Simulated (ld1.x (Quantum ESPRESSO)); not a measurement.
# Ca: TM pseudisation with PBEsol, scalar-relativistic reference atom.

ld1.x (Quantum ESPRESSO) 7.5 input, shortened:

```
&input
   title='Ca', zed=20., rel=1, dft='PBESOL', iswitch=3,
   config='[Ar] 3d0 4s2 4p0'
 /
 &inputp
   pseudotype=2, tm=.true., lloc=2,
   nlcc=.true.
 /
3
3S  1  0   2.00   0.00  1.40  1.40  0.0
3P  2  1   6.00   0.00  1.80  1.80  0.0
3D  3  2   0.00   0.00  2.80  2.80  0.0
 &test
   configts(1)='3s2 3p6 3d0 4s2 4p0'
 /
```

Occupied shells without a wave of their own: 4s. They enter only through the test configuration that unscreens the potential, and ld1.x also counts them in the model core charge.

All-electron outer shells of the reference configuration (PBEsol, scalar-relativistic, ld1.x):

```tsv
shell	level (eV)	outermost node (bohr)	outermost maximum (bohr)
2s	-413.76	0.10	0.30
2p	-334.47	–	0.25
3s	-46.96	0.45	0.99
3p	-27.95	0.42	1.04
4s	-3.76	1.43	3.38
3d	-1.96	–	1.27
4p	-1.39	1.63	4.39
```

Results:

```
Cutoffs needed           : 70 Ry and 90 Ry (the cutoffs (Ry, on a coarse ladder) from which the occupation-weighted sum of valence levels, in a spherical-Bessel basis at the reference potential, stays within 10 and 1 mRy of its value at 400 Ry)
Ghost test               : no extra level below or beside the all-electron valence levels (s, p, d, f tested) (spherical-Bessel basis up to 400 Ry, 20 bohr box)
Largest excitation error : -1493 meV (all-electron minus pseudo) for 3s2 3p6 3d0 4s0 4p0, out of 7 test configurations
```

ld1.x takes every shell without a wave as core, so the model core holds the 4s electrons as well and exchange and correlation see them twice. This cancels in the reference configuration, but the file is broken for other ones, and its errors say nothing about a proper core correction.

Generation and tests took about 1.3 s on one core of a shared server CPU.
